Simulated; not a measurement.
Two isomers of CH7GeNO: A = `OC[NH][GeH3]`, B = `[NH2][GeH2][CH2]O`.

Program: an electronic-structure code. Geometries: PBE0-D4/def2-TZVP. ΔE: electronic, gas phase. CCSD(T)/CBS adds triple-zeta CCSD(T) − MP2 to the extrapolated MP2 energy (def2 sets, frozen cores). Functionals use def2-TZVPP. B3LYP here is the variant with VWN-RPA as its local correlation; programs differ in this. For Ge outer-core shells are correlated without core-valence functions, which leaves a few kJ/mol of doubt a bond. Scalar relativity is left out up to krypton. Each species was taken in one conformer, which may not be the lowest.

Problem. Which is lower in electronic energy at CCSD(T)/CBS, and by how much? (Best estimate.)

Solution. The program gave: B, by 29.0 kJ/mol.

Problem. Give E(B) − E(A) in kJ/mol with PBE0-D4, ωB97M-V, CCSD(T)/def2-TZVPP, MP2/def2-TZVPP, r2SCAN-D4, CCSD/def2-TZVPP, B3LYP. (Estimate.)

Solution. The program gave: PBE0-D4 -27.4, ωB97M-V -26.8, CCSD(T)/def2-TZVPP -26.5, MP2/def2-TZVPP -29.4, r2SCAN-D4 -27.7, CCSD/def2-TZVPP -24.6, B3LYP -25.2. None reverses the order clearly.

Largest T1 diagnostic: 0.011.

In def2-TZVPP, CCSD(T) changes the Hartree–Fock value by −17.0 kJ/mol (the triples alone add −1.9 kJ/mol) and MP2 changes it by −19.9 kJ/mol.

Wall times of runs on species here (11 atoms): PBE0-D4/def2-TZVPP single point (2 runs), 3 to 4.9 s each; CCSD(T)/def2-TZVPP single point (2 runs), 3.1 to 4.8 min each. They ran on 4 threads of Arm Neoverse N1 or Arm Neoverse V1. The hosts were shared, so the times are rough. The program was a development build.
